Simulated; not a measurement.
A geometry optimisation was started from the structure below. Si(Me)2(OMe)2, multiplicity 1.

```xyz
19

C     -1.9645    -1.3803     0.6511
O     -0.6150    -0.9604     0.7001
Si     0.0746     0.3637    -0.0346
C     -0.6578     1.9760     0.5525
C      0.0576     0.1268    -1.9017
O      1.5215     0.4022     0.5831
C      2.5830    -0.6372     0.6104
H     -2.0263    -2.3402     1.2226
H     -2.2358    -1.5856    -0.3961
H     -2.6009    -0.6588     1.0676
H     -1.7266     2.0509     0.2209
H     -0.1469     2.8075     0.1470
H     -0.6562     2.0831     1.5997
H      0.4874    -0.7324    -2.2628
H      0.5476     0.9585    -2.4259
H     -0.9917     0.1717    -2.3012
H      3.4519    -0.2218     1.0546
H      2.2093    -1.4039     1.2973
H      2.6886    -1.0198    -0.3845
```
Charge 0, spin multiplicity 1.

Task: Does this structure survive relaxation with PBE0/def2-SVP, unrestricted as run, and what comes out?

Result: After 15 energy evaluations the energy has fallen by 16.4 kcal/mol and the intended bonds are there, in a shape that is tetrahedral. The end point (C1): minimum.

Final geometry:
```xyz
19

C     -1.9126    -1.3987     0.6108
O     -0.6341    -0.8832     0.8160
Si     0.0767     0.4103     0.0333
C     -0.6957     2.0277     0.5362
C      0.0107     0.1320    -1.8174
O      1.6412     0.4492     0.5823
C      2.5339    -0.6278     0.5628
H     -2.0525    -2.2830     1.2529
H     -2.0788    -1.7179    -0.4359
H     -2.7062    -0.6722     0.8700
H     -1.7578     2.0751     0.2482
H     -0.1784     2.8741     0.0584
H     -0.6282     2.1584     1.6269
H      0.4665    -0.8322    -2.0927
H      0.5547     0.9286    -2.3490
H     -1.0253     0.1300    -2.1927
H      3.4376    -0.3517     1.1284
H      2.0994    -1.5304     1.0269
H      2.8488    -0.8883    -0.4653
```

No other multiplicity that converged ends lower. At the end point <S²> = 0.00. Bonds are judged by distance (1.2 times the sum of covalent radii, 1.32 for bridging hydrogen, 1.5 where pieces are held stiffly; atoms across a flat four-ring of two O, N, S or halogen bridges, and doubly bridged s-block atoms, are not joined).
